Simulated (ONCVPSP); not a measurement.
## Before and after: ONCV potential for Pa

| Item | Value |
| --- | --- |
| Element | Pa (Z = 91) |
| Generator | ONCVPSP 4.0.1 |
| Type | optimised norm-conserving Vanderbilt (ONCV) |
| Functional | LDA (Perdew-Zunger) |
| Relativity | scalar-relativistic |
| Frozen core | [Xe] 4f14 5d10 |
| Valence charge | 13 |
| Reference configuration | 5f2 6s2 6p6 6d1 7s1.75 7p0.25 |
| Partial waves | 6s+7s: rc 2.60 bohr, ncon 3, nbas 6, qcut 5.3 1/bohr, 2 projectors; 6p+7p: rc 3.50 bohr, ncon 4, nbas 9, qcut 4.1 1/bohr, 2 projectors; 6d: rc 4.00 bohr, ncon 4, nbas 9, qcut 3.5 1/bohr, 2 projectors, debl 1.7 Ha; 5f: rc 1.40 bohr, ncon 4, nbas 8, qcut 6.8 1/bohr, 3 projectors, debl 2.7 Ha |
| Local potential | polynomial inside 1.30 bohr (lpopt 2, dvloc0 2 Ha) |
| Core correction | Teter function, fcfact 3.75, rcfact 1.3 |

All-electron outer shells of the reference configuration (LDA (Perdew-Zunger), scalar-relativistic, ld1.x):

```
shell  level (eV)  outermost node (bohr)  outermost maximum (bohr)
   5p     -197.22                   0.41                      0.71
   5d      -93.49                   0.43                      0.82
   6s      -46.25                   0.80                      1.39
   6p      -22.87                   0.91                      1.65
   7s       -4.55                   1.79                      3.50
   5f       -2.84                   0.45                      1.11
   6d       -2.78                   1.10                      2.46
   7p       -1.42                   2.26                      5.02
```

Change: core correction Teter function, fcfact 1.1, rcfact 1.3.

Cutoffs: the cutoffs (Ha) at which the residual kinetic energy of the hardest occupied pseudo-wave falls to 1 and 0.1 mHa per electron; they do not see the model core or the augmentation charge, which bear on the density cutoff. Errors are all-electron minus pseudo energies relative to the spin-unpolarised reference configuration.

Q: What does the change do?

A: The potential gets neither clearly harder nor softer (134 Ha and 163 Ha → 134 Ha and 163 Ha); of the 4 tests that both files solve, the error grows in 1 and shrinks in 0 by more than 15 % and 0.3 meV (median size 2.0 → 2.4 meV); neither file shows a bound ghost. A model core, the more so a compact one, raises the density cutoff, which this test does not measure.

| quantity | base | changed |
| --- | --- | --- |
| cutoff, loose | 134 Ha | 134 Ha |
| cutoff, tight | 163 Ha | 163 Ha |
| bound ghosts | none | none |
| GHOST(+) flags under 300 eV | s at 58.4 eV, f at 163.9 eV, d at 209.5 eV | s at 58.4 eV, f at 163.9 eV, d at 209.5 eV |
| error for 5f2 6s2 6p6 6d1 7s2 7p0, meV [ΔE -0.78 eV] | +0.3 | +0.3 |
| error for 5f2 6s2 6p6 6d1 7s1 7p0, meV [ΔE 6.03 eV] | -3.5 | -3.4 |
| error for 5f2 6s2 6p6 6d1 7s0 7p0, meV [ΔE 18.15 eV] | -12 | -12 |
| error for 5f2 6s2 6p6 6d0 7s2 7p1, meV [ΔE 0.90 eV] | +0.5 | +1.3 |
| s: phases at 2.64 bohr within 0.05 rad from the reference energy up to (Ha; the scan ends near 5) | 2.0 | 2.0 |
| p: phases at 3.56 bohr within 0.05 rad from the reference energy up to (Ha; the scan ends near 5) | 1.7 | 1.7 |
| d: phases at 4.06 bohr within 0.05 rad from the reference energy up to (Ha; the scan ends near 5) | 2.3 | 2.3 |
| f: phases at 1.42 bohr within 0.05 rad from the reference energy up to (Ha; the scan ends near 5) | to the end of the scan | to the end of the scan |
| rms error of d²Exc/dni dnj with the model core, mHa | 2.08 | 3.83 |

Of two timed runs behind this, the shorter took 6.4 s of wall time and the longer 6.8 s, on one thread (processor not recorded).
